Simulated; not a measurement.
Rg I, 111 electrons, occupied as [Rn] 5f14 6d9.75 7s1 7p0.25 (fractional occupations, a model configuration). All-electron calculation, Dirac Kohn-Sham, PBEsol, spin-unpolarised, spherical densities, finite nucleus; open shells fill j = l - 1/2 first; Fermi nuclear charge, rms radius 6.05 fm (estimated from 0.836 A^(1/3) + 0.57 fm). Program: a radial shooting solver on a logarithmic mesh with Libxc functionals.

Unscreened Slater integrals over Kohn-Sham orbitals (cm^-1). Large and small components are both included. Empty in this configuration: 7p3/2.

F0(7p1/2,7p1/2): 57669
F0(7p1/2,6d5/2): 70062
G3(7p1/2,6d5/2): 15737
F0(7p1/2,6d3/2): 71279
G1(7p1/2,6d3/2): 19278
F0(7p1/2,7s1/2): 65453
G1(7p1/2,7s1/2): 40732
F0(7p1/2,7p3/2): 43711
G2(7p1/2,7p3/2): 17773
F0(6d5/2,6d5/2): 103880
F2(6d5/2,6d5/2): 53698
F4(6d5/2,6d5/2): 35418
F0(6d5/2,6d3/2): 108550
F2(6d5/2,6d3/2): 56132
G2(6d5/2,6d3/2): 55782
G4(6d5/2,6d3/2): 36937
F0(6d5/2,7s1/2): 86749
G2(6d5/2,7s1/2): 32968
F0(6d5/2,7p3/2): 48036
F2(6d5/2,7p3/2): 12743
G1(6d5/2,7p3/2): 6555.2
G3(6d5/2,7p3/2): 4691.9
F0(6d3/2,6d3/2): 113920
F2(6d3/2,6d3/2): 59518
F0(6d3/2,7s1/2): 89127
G2(6d3/2,7s1/2): 29307
F0(6d3/2,7p3/2): 48406
F2(6d3/2,7p3/2): 11465
G1(6d3/2,7p3/2): 4561.5
G3(6d3/2,7p3/2): 3505.2
F0(7s1/2,7s1/2): 77716
F0(7s1/2,7p3/2): 46697
G1(7s1/2,7p3/2): 15542
F0(7p3/2,7p3/2): 36617
F2(7p3/2,7p3/2): 18217

The run behind this took 0.31 s of wall time on one thread of Arm Neoverse N1. The host was shared, so the time is rough.
